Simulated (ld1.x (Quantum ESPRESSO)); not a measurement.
## thulium: TM pseudisation with LDA (PZ), scalar-relativistic reference atom.

```
Element                 : thulium (Tm)
Generator               : ld1.x (Quantum ESPRESSO) 7.5
Type                    : norm-conserving Troullier–Martins (Kleinman–Bylander form)
Functional              : LDA (PZ)
Relativity              : scalar-relativistic
Frozen core             : [Xe]
Valence charge          : 15
Reference configuration : 4f13 5d0 6s1.75 6p0.25
Partial waves           : 6p (bound): rc 4.20 bohr; 5d (bound, empty): rc 2.35 bohr; 4f (bound): rc 1.00 bohr; 6s (bound): rc 3.25 bohr
Local potential         : the s channel
Core correction         : none
```

All-electron outer shells of the reference configuration (LDA (PZ), scalar-relativistic, ld1.x):

```
shell  level (eV)  outermost node (bohr)  outermost maximum (bohr)
   5s      -53.96                   0.59                      1.10
   5p      -27.47                   0.64                      1.26
   6s       -4.28                   1.49                      3.25
   4f       -3.72                      –                      0.49
   6p       -1.37                   1.84                      4.67
   5d       -1.25                   0.72                      2.10
```

Task: Does the generator finish with these settings?

Result: Yes, a potential is produced.

Task: Estimate the cutoffs (Ry, on a coarse ladder) from which the occupation-weighted sum of valence levels, in a spherical-Bessel basis at the reference potential, stays within 10 and 1 mRy of its value at 400 Ry.

Result: over 300 Ry and over 300 Ry.

Task: Does the potential have ghost states?

Result: No extra level below or beside the all-electron valence levels (p, d, f, s tested).

Task: Which valence shell sets the plane-wave cutoff?

Result: 4f: its level needs over 300 Ry to come within 1 mRy, against 10 Ry for 6s.

Its largest configuration-test error is -1987 meV (4f12 5d0 6s2 6p0), which is poor. 6 of 9 tests not solved or not reliable. Not counted: 4f11 5d0 6s0 6p0 (solver errors, printed error -9.5 eV).

Cost: the run behind this needed 3.6 s on one thread (processor not recorded).
